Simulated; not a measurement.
Reactions of `B[SiH2][SbH][CH3]`.

Isolated molecules relaxed with PBE0-D4/def2-TZVP; ΔE leaves out vibrations. CBS: MP2 limit from def2 TZ/QZ plus the TZ coupled-cluster correction, frozen cores. This one scheme is used for every species. DFT in def2-TZVPP. B3LYP here is the variant with VWN-RPA as its local correlation; programs differ in this. def2 core potentials past Kr. For Sb outer-core shells are correlated without core-valence functions, which leaves a few kJ/mol of doubt a bond. Each species was taken in one conformer, which may not be the lowest. Close contacts that the SMILES don't draw, and that count in the energies: H···B 1.38 Å in `B[SiH2][SbH][CH3]`; Cl···B 2.25 Å in `B[SiH2][SiH](C)Cl`.

| reaction | CCSD/CBS(def2) (kJ/mol) | PBE-D4 (kJ/mol) | B3LYP-D4 (kJ/mol) | MP2/CBS(def2) (kJ/mol) | CCSD(T)/CBS(def2) (kJ/mol) |
| --- | --- | --- | --- | --- | --- |
| `B[SiH2][SbH][CH3]` + NH₃ → `B[SiH2]N` + `[CH3][SbH2]` | 30 | 79 | 33 | 63 | 46 |
| `B[SiH2][SbH][CH3]` + `[SiH3][SiH2]Cl` → `[CH3][SbH][SiH3]` + `B[SiH]([SiH3])Cl` | 29 | 61 | 30 | 54 | 40 |
| `B[SiH2][SbH][CH3]` + `SCCS` → `B[SiH2]CS` + `[CH3][SbH][CH2]S` | 66 | 111 | 73 | 90 | 78 |
| `B[SiH2][SbH][CH3]` + `BO` → `BO[SiH2]B` + `[CH3][SbH2]` | -11 | 47 | -7 | 23 | 6 |
| `B[SiH2][SbH][CH3]` + `C[SiH](S)Cl` → `B[SiH2][SiH](C)Cl` + `[CH3][SbH][SH]` | 90 | 97 | 83 | 111 | 96 |
| `B[SiH2][SbH][CH3]` + `CC(=O)O[SiH2]F` → `B[SiH2]O[SiH2]F` + `[CH3][SbH][C](C)=O` | -6 | 51 | -2 | 18 | 7 |
| `B[SiH2][SbH][CH3]` + `N[SiH2]CO` → `BN[SiH2]CO` + `[CH3][SbH][SiH3]` | -121 | -79 | -121 | -100 | -109 |
| `B[SiH2][SbH][CH3]` + `CCO` → `B[SiH2]OCC` + `[CH3][SbH2]` | -16 | 38 | -14 | 16 | 0 |
| `B[SiH2][SbH][CH3]` + `N[SiH2]F` → `B[SiH2]N[SiH2]F` + `[CH3][SbH2]` | 28 | 71 | 29 | 56 | 40 |
| `B[SiH2][SbH][CH3]` + `CF` → `[CH3][SbH][CH3]` + `B[SiH2]F` | -135 | -70 | -118 | -116 | -121 |

Largest T1 diagnostic: 0.015, for `[CH3][SbH][C](C)=O`.

Wall times of runs on species here (4 to 14 atoms): PBE-D4/def2-TZVPP single point (27 runs), 0.7 to 5 s each on 2 to 4 threads; B3LYP-D4/def2-TZVPP single point (27 runs), 0.8 to 9 s each on 2 to 4 threads; PBE0-D4/def2-TZVP relaxation (27 runs), 2.4 to 80 s each on 2 to 4 threads, plus one NVIDIA H100 GPU for one of the runs; PBE0-D4/def2-TZVP vibrational analysis (21 runs), 7.5 s to 4.9 min each on 2 to 4 threads. They ran on various AMD EPYC, Arm Neoverse and Intel Xeon processors (where recorded). Some hosts and some GPUs were shared with other jobs. The program was a development build.
